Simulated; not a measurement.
Reaction (formal exchange of groups at the Se–In bond): `[SeH][InH2]` + `C1CO1` → `[SeH]C1CO1` + `[InH3]`

Program: an electronic-structure code. Geometries: PBE0-D4/def2-TZVP. ΔE: electronic, gas phase. CCSD(T)/CBS adds triple-zeta CCSD(T) − MP2 to the extrapolated MP2 energy (def2 sets, frozen cores). Functionals use def2-TZVPP. Elements past krypton have def2 core potentials. For In, Se outer-core shells are correlated without core-valence functions, which leaves a few kJ/mol of doubt a bond. Scalar relativity is left out up to krypton. Each species was taken in one conformer, which may not be the lowest.

```tsv
level	ΔE (kJ/mol)
B97M-V	159.2
PBE0-D4	169.2
CAM-B3LYP-D4	165.6
r2SCAN	171.2
```

What does CCSD(T)/CBS give? (An estimate is asked.)

Computed: +175.1 kJ/mol. The listed levels differ from it by -15.9, -5.9, -9.5, -3.9 kJ/mol.

Largest T1 diagnostic among the species: 0.014.

From BLYP to BHLYP (50 % exact exchange), in def2-TZVPP and without D4, ΔE moves by +8.7 kJ/mol. In def2-TZVPP, CCSD(T) changes the Hartree–Fock value by −16.3 kJ/mol (the triples alone add −2.2 kJ/mol) and MP2 changes it by −12.1 kJ/mol.

CCSD(T)/CBS has its own doubt, a few kJ/mol and more with outer-core shells, so smaller differences from it don't rank the levels.

Wall-clock times of runs on species here (4 to 8 atoms): PBE0-D4/def2-TZVPP single point (4 runs), 1.1 to 2.6 s each; PBE0-D4/def2-TZVP vibrational analysis (4 runs), 15 to 98 s each. They ran on 2 threads of AMD EPYC 9R45 (where recorded). Some hosts were shared, so the times are rough. The program was a development build.
